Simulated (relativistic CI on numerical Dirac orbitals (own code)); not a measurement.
A reference radial Dirac CI calculation of At II gave the lowest total energy -22861.75081 Ha in 13 SCF steps, from this input:

```
atom At  Z=85  charge=1  electrons=84
nucleus A=210  rms_radius_fm=5.5391
hamiltonian dirac-coulomb  breit=on  qed=on  c_scale=1
orbitals kli  potential=per-configuration
slater_scale 1
correlation none
mixing on
grid step=0.0125 r_max=129.7
scf mixing=0.4 start=green max_iterations=150 tolerance=2e-08 node_fill=0.05
configurations
  [Xe] 4f14 5d10 6s2 6p4
end
```

One setting was then changed, and the output read:

```
SCF 1: [Xe] 4f14 5d10 6s2 6p4
 iter      energy (Ha)   residual   last orbital (Ha)
    1    -22213.425030   2.33e+00     -0.98525
    2    -22232.346818   6.27e-01     -0.65550
    3    -22233.702993   2.38e-01     -0.61411
    4    -22233.845820   7.62e-02     -0.66037
    5    -22233.849725   2.03e-02     -0.65067
    6    -22233.848220   5.80e-03     -0.64490
    7    -22233.849001   4.50e-04     -0.64643
    8    -22233.849066   6.77e-05     -0.64653
    9    -22233.849056   1.61e-05     -0.64654
   10    -22233.849059   1.92e-06     -0.64654
   11    -22233.849058   5.88e-07     -0.64654
   12    -22233.849058   4.78e-09     -0.64654
orbital energies (Ha): 5s -6.6657  5p1/2 -5.0635  5p3/2 -4.4514  5d3/2 -2.0208  5d5/2 -1.9298  6s -1.0720  6p1/2 -0.7140  6p3/2 -0.6465
configuration averages (Ha): Dirac-Coulomb, Breit, QED
  6p4                         -22233.849058   17.186669   14.415293
levels: no., configuration, term, J, E (cm-1), weight
   1 6p4                    3P   2                0.0  0.86
   2 6p4                    3P   0             9258.2  0.73
   3 6p4                    3P   1            12814.9  1.00
   4 6p4                    1D   2            20774.0  0.86
   5 6p4                    1S   0            42113.7  0.73
lowest total energy -22202.305931 Ha
end: converged
```

Problem. Which setting was changed?
A. speed of light
B. configuration list
C. start potential
D. grid step

Solution. A. The speed of light × 1.25.
